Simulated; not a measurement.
All-electron atom: Ar V in [Ne] 3s2 3p1.75 3d0.25 (fractional occupations, a model configuration). All-electron calculation, scalar-relativistic Kohn-Sham, SCAN, spin-unpolarised, spherical densities, finite nucleus; meta-GGA in the generalised Kohn-Sham scheme; Fermi nuclear charge, rms radius 3.4274 fm. Program: a radial shooting solver on a logarithmic mesh with Libxc functionals.

X-ray form factor f0, the Fourier transform of the density (f0(0) = 14):

sin(theta)/lambda (1/angstrom)  f0 (electrons)
0.05                                    13.830
0.1                                     13.351
0.15                                    12.640
0.2                                     11.799
0.25                                    10.926
0.3                                     10.096
0.4                                      8.708
0.5                                      7.690
0.6                                      6.906
0.8                                      5.592
1                                        4.409
1.25                                     3.217
1.5                                      2.408
2                                        1.609

The calculation behind this took 0.1 s of wall time on one thread of Arm Neoverse V2. The host was shared, so the time is rough.
